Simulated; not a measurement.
Values are calculated unless marked as measured or tabulated.
Correlation energies from several functionals, in hartree. Species: Sr [Kr] 5s2; Lr3+ [Rn] 5f14; Os3+ [Xe] 4f14 5d5. Code: a radial shooting solver on a logarithmic mesh with Libxc functionals. Model: non-relativistic Kohn-Sham, PBE, spin-polarised, spherical densities, point nucleus. Every spin shell is full or empty, so the densities are truly spherical. Functionals are evaluated on that one density, not self-consistently.

functional       Sr     Lr3+     Os3+
PW92        -3.4411  -10.980  -7.6545
VWN5        -3.4562  -11.023  -7.6869
PZ          -3.4395  -10.994  -7.6538
Wigner      -1.9973  -5.4642  -3.8671
Chachiyo    -3.3924  -10.871  -7.5664
PBE         -1.8487  -6.6199  -4.4717
PBEsol      -2.1136  -7.3619  -5.0090
P86         -2.1122  -7.4004  -5.0197
PW91        -2.0057  -7.0802  -4.8048
OP (B88)    -1.7662  -5.5637  -3.8815
TPSS        -1.8531  -6.6163  -4.4674
revTPSS     -1.8827  -6.6601  -4.5029
SCAN        -1.8560  -6.6777  -4.5040
r2SCAN      -1.8716  -6.6789  -4.5184
B95         -2.2314  -8.2989  -5.5514

Time and hardware: 3 timed runs behind this needed 0.17 to 0.32 s of wall time each, on one thread (processor not recorded).
